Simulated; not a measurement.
Consider the hydrogen abstraction from a Ga–H bond: `C[O][GaH][OH]` + F• → `C[O][Ga][OH]`• + H–F.

Isolated molecules relaxed with PBE0-D4/def2-TZVP; ΔE leaves out vibrations. CBS: MP2 limit from def2 TZ/QZ plus the TZ coupled-cluster correction, frozen cores. This one scheme is used for every species, atoms too. Functionals use def2-TZVPP. B3LYP here is the variant with VWN-RPA as its local correlation; programs differ in this. No spin–orbit coupling; open shells (•) take unrestricted orbitals. Spin–orbit coupling would lower the free atoms: a little for F. Bonds to Ga are less sure, by a few kJ/mol each and by 10 to 20 or more in all where they break to atoms, as the def2 sets lack core-valence functions. Scalar relativity is left out up to krypton. Each species was taken in one conformer, which may not be the lowest.

Problem. Is it downhill or uphill in electronic energy at CCSD(T)/CBS, and by how much? (An estimate is asked.)

Solution. The calculation gave: Downhill: ΔE = -226.8 kJ/mol.

Problem. What do these levels give: PBE-D4, B3LYP-D4, B2PLYP, PBE, r2SCAN, PBE0, HF/def2-TZVPP, CCSD(T)/def2-TZVPP, SCS-MP2/def2-QZVPP, HF/CBS(def2), MP2/CBS(def2), CCSD/CBS(def2)? (An estimate is asked.)

Solution. The calculation gave: PBE-D4 -258.2, B3LYP-D4 -231.4, B2PLYP -230.1, PBE -260.4, r2SCAN -234.1, PBE0 -230.8, HF/def2-TZVPP -129.6, CCSD(T)/def2-TZVPP -218.1, SCS-MP2/def2-QZVPP -231.4, HF/CBS(def2) -131.3, MP2/CBS(def2) -255.5, CCSD/CBS(def2) -218.9 kJ/mol.

Largest T1 diagnostic among the species: 0.017.

In def2-TZVPP, CCSD(T) changes the Hartree–Fock value by −88.5 kJ/mol (the triples alone add −7.9 kJ/mol) and MP2 changes it by −117.2 kJ/mol. The D4 term adds +3.5 kJ/mol with B3LYP and +1.9 kJ/mol with PBE0; it sums over pairs of atoms, weighted by their polarisabilities, and B3LYP, whose exchange is more repulsive, gets the larger term. From PBE to PBE0 (25 % exact exchange), in def2-TZVPP and without D4, ΔE moves by +29.6 kJ/mol.

Wall times of runs on species here (2 to 9 atoms): PBE-D4/def2-TZVPP single point (3 runs), 0.2 to 3.2 s each on 2 threads; B3LYP-D4/def2-TZVPP single point (3 runs), 0.25 to 5.5 s each on 2 threads; CCSD(T)/def2-QZVPP single point (2 runs), 0.75 to 30 s each on 2 threads, plus one NVIDIA H100 GPU for one of the runs; PBE0-D4/def2-TZVP vibrational analysis (2 runs), 1.2 s to 2.4 min each on 2 threads, plus one NVIDIA H100 GPU for one of the runs. The processor was AMD EPYC 7R13 (where recorded). Some hosts and some GPUs were shared, so the times are rough. The program was a development build.
